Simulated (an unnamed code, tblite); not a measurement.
Cost and result up the ladder for C21H28, a nanocrystal cut from hexagonal diamond (49 atoms). The state is a singlet with charge 0. Geometry: PBE-D4/def2-SVP.

```xyz
49

C    -0.238    0.517   -3.045
C     0.564    1.138   -1.875
C    -1.691    2.020   -0.051
C    -0.825    2.679    1.048
C    -2.081   -0.066   -1.458
C    -1.114   -0.631   -2.512
C    -1.298    0.542   -0.256
C     0.242    0.422   -0.547
C     0.074    1.619    1.692
C     1.049    1.042    0.648
C    -0.201   -1.696   -1.882
C     0.599   -1.103   -0.684
C     2.116   -1.281   -0.910
C     1.973   -0.027    1.264
C     2.930   -0.577    0.201
C    -1.594   -0.200    1.082
C    -0.771    0.459    2.256
C    -1.245   -1.685    0.958
C     0.253   -1.801    0.666
C     0.169   -0.563    2.914
C     1.091   -1.155    1.836
H    -0.881    1.279   -3.534
H     0.443    0.130   -3.832
H     0.343    2.219   -1.766
H     1.655    1.082   -2.062
H    -1.609    2.573   -1.009
H    -2.770    2.046    0.217
H    -0.192    3.486    0.623
H    -1.460    3.154    1.825
H    -2.713    0.716   -1.929
H    -2.782   -0.856   -1.116
H    -1.691   -1.080   -3.347
H     0.662    2.075    2.519
H     1.682    1.872    0.260
H     0.503   -2.073   -2.655
H    -0.798   -2.576   -1.563
H     2.399   -0.902   -1.913
H     2.326   -2.372   -0.932
H     2.554    0.435    2.092
H     3.530    0.259   -0.217
H     3.651   -1.277    0.673
H    -2.681   -0.089    1.287
H    -1.474    0.864    3.015
H    -1.839   -2.162    0.155
H    -1.513   -2.235    1.882
H     0.531   -2.873    0.563
H     0.780   -0.062    3.696
H    -0.403   -1.358    3.434
H     1.747   -1.928    2.288
```

The unnamed code on 2 threads of AMD EPYC 7R13 on a shared host and a share (18 GiB) of an NVIDIA H100 80GB HBM3; xTB runs through tblite. Times are rough, summed over both states, and most runs start from the orbitals of an earlier one. PBE0-D4/def2-TZVP serves as the yardstick here, not as an exact answer. The other state is a triplet.

The xTB rows come from tblite. Single mean-field runs in def2-TZVP are fitted with def2-universal-jkfit. HOMO above LUMO, or a gap near zero within one spin, warns that the state may not be the lowest or that an electron is smeared out.

xTB has no spin-polarisation term.

```
                          level  functions  vertical triplet (eV)  difference from PBE0-D4/def2-TZVP (eV)                                  remarks
PBE0-D4/def2-TZVP (with forces)        819                   6.66                                    0.00                                        –
               PBE-D4/def2-TZVP        819                   5.76                                   -0.90  gap within one spin near zero (triplet)
                       GFN2-xTB        112                  10.21                                    3.55                                        –
                       GFN1-xTB        140                   8.17                                    1.52                                        –
```

Question: Estimate how long each takes.

Answer: PBE0-D4/def2-TZVP (with forces) 46 s; PBE-D4/def2-TZVP 52 s. On shared hardware such times vary by a factor of up to 3.
